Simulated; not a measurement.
The gradient vanishes at this geometry of [WCl5]+ (point group D3h).

```xyz
6

W      0.0001     0.0003     0.0000
Cl     1.8731    -0.3972    -1.1300
Cl     0.9079    -0.9617     1.8431
Cl    -0.9102     0.9572    -1.8444
Cl    -1.6328    -1.5092     0.0197
Cl    -0.2381     1.9107     1.1116
```
Charge +1, spin multiplicity 1.

### Question
Minimum or saddle, according to B3LYP (VWN5)/def2-TZVP with def2 ECPs, unrestricted?

### Answer
Minimum. Harmonic wavenumbers (cm⁻¹): 62, 63, 152, 152, 186, 210 (the lowest ones). No other multiplicity that converged ends lower. At this point <S²> = 0.00. Spin–orbit coupling is left out, which matters for heavy atoms.
